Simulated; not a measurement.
Reaction (formal exchange of groups at the Si–N bond): `CN([SiH2]O)[SiH2]F` + `FCF` → `O[SiH2]C(F)F` + `CN[SiH2]F`

Isolated molecules relaxed with PBE0-D4/def2-TZVP; ΔE leaves out vibrations. CBS: MP2 limit from def2 TZ/QZ plus the TZ coupled-cluster correction, frozen cores. This one scheme is used for every species. One conformer a species, not always the lowest.

```tsv
species	CCSD(T)/CBS(def2) energy (Eh)
`CN([SiH2]O)[SiH2]F`	-850.85931
`FCF`	-238.82660
`O[SiH2]C(F)F`	-604.32446
`CN[SiH2]F`	-485.32263
```

(1) Work out ΔE.

Largest T1 diagnostic among the species: 0.012.

Answers

(1) ΔE = (-604.32446) + (-485.32263) − (-850.85931) − (-238.82660) = 0.03882 Eh = +24.4 kcal/mol.

In def2-TZVPP, CCSD(T) changes the Hartree–Fock value by +0.9 kcal/mol (the triples alone add +0.2 kcal/mol) and MP2 changes it by +2.3 kcal/mol. The D4 term adds +2.2 kcal/mol with B3LYP and +1.3 kcal/mol with PBE0; it sums over pairs of atoms, weighted by their polarisabilities, and B3LYP, whose exchange is more repulsive, gets the larger term. From PBE to PBE0 (25 % exact exchange), in def2-TZVPP and without D4, ΔE moves by +1.8 kcal/mol.

B3LYP here is the variant with VWN-RPA as its local correlation; programs differ in this.

Wall-clock times of runs on species here: PBE0-D4/def2-TZVP vibrational analysis (3 runs), 7 s to 3.2 min each. They ran on 2 threads of AMD EPYC 7R13 (where recorded), plus one NVIDIA H100 GPU for one of the runs. Some shared hosts and GPUs; development build.
